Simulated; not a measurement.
Isolated molecules relaxed with PBE0-D4/def2-TZVP; ΔE leaves out vibrations. CBS: MP2 limit from def2 TZ/QZ plus the TZ coupled-cluster correction, frozen cores. This one scheme is used for every species. DFT in def2-TZVPP. B3LYP here is the variant with VWN-RPA as its local correlation; programs differ in this. For Ga outer-core shells are correlated without core-valence functions, which leaves a few kJ/mol of doubt a bond. Scalar relativity is left out up to krypton. Each species was taken in one conformer, which may not be the lowest.

Reaction (formal exchange of groups at a B–C bond): `N#CC[BH][GaH2]` + `BC` → `CB[BH][GaH2]` + acetonitrile

`N#CC[BH][GaH2]`:

```xyz
10

N     0.058   -0.751    2.476
C    -0.460   -0.798    1.449
C    -1.042   -0.794    0.122
B    -0.275    0.102   -0.926
Ga    1.437    1.184   -0.444
H    -2.087   -0.462    0.171
H    -1.094   -1.820   -0.267
H    -0.762    0.104   -2.023
H     1.352    2.670    0.061
H     2.872    0.566   -0.618
```

`BC`:

Cartesian coordinates in Å:
```
B 0.666 -0.437 -0.373
C -0.556 0.278 0.255
H 1.282 -1.259 0.244
H 1.062 -0.136 -1.464
H -1.077 -0.286 1.030
H -0.107 1.148 0.767
H -1.270 0.692 -0.460
```

`CB[BH][GaH2]`:

```xyz
11

C    -1.447   -0.019    1.247
B    -0.724   -0.642    0.005
B     0.860   -0.724   -0.310
Ga    1.814    0.829   -1.297
H    -0.799    0.366    2.035
H    -2.112    0.788    0.916
H    -2.116   -0.772    1.682
H    -1.433   -1.066   -0.879
H     1.559   -1.665   -0.046
H     2.496    1.997   -0.486
H     1.903    0.908   -2.866
```

`CC#N`:

Cartesian coordinates in Å:
```
C -0.276 0.379 -0.132
C 0.546 -0.748 0.261
N 1.197 -1.642 0.572
H -0.644 0.239 -1.149
H -1.130 0.473 0.541
H 0.307 1.300 -0.092
```

CCSD(T)/CBS gives -11.3 kJ/mol.

Q: Another level gave -10.6 kJ/mol. Which?
A. BHLYP-D4/def2-TZVPP
B. CAM-B3LYP/def2-TZVPP
C. B3LYP/def2-TZVPP
D. MP2/def2-TZVPP

A: A. BHLYP-D4 -10.6, B3LYP -21.3, MP2/def2-TZVPP -6.2, CAM-B3LYP -15.7 kJ/mol.

Largest T1 diagnostic among the species: 0.014.

In def2-TZVPP, CCSD(T) changes the Hartree–Fock value by −9.6 kJ/mol (the triples alone add −1.0 kJ/mol) and MP2 changes it by −4.6 kJ/mol. From BLYP to BHLYP (50 % exact exchange), in def2-TZVPP and without D4, ΔE moves by +14.2 kJ/mol. The D4 term adds +3.2 kJ/mol with B3LYP and +1.6 kJ/mol with PBE0; it sums over pairs of atoms, weighted by their polarisabilities, and B3LYP, whose exchange is more repulsive, gets the larger term.

CCSD(T)/CBS has its own doubt, a few kJ/mol and more with outer-core shells, so smaller differences from it don't rank the levels.

Wall-clock times of runs on species here (6 to 11 atoms): PBE0-D4/def2-TZVPP single point (4 runs), 0.55 to 2.9 s each; BHLYP-D4/def2-TZVPP single point (4 runs), 0.5 to 3.1 s each; PBE0-D4/def2-TZVP relaxation (4 runs), 2.1 to 75 s each; CCSD(T)/def2-TZVPP single point (4 runs), 3.1 s to 2.1 min each; PBE0-D4/def2-TZVP vibrational analysis (4 runs), 12 s to 2.2 min each. They ran on 2 to 4 threads of various AMD EPYC, Arm Neoverse and Intel Xeon processors (where recorded). Some hosts were shared with other jobs. The program was a development build.
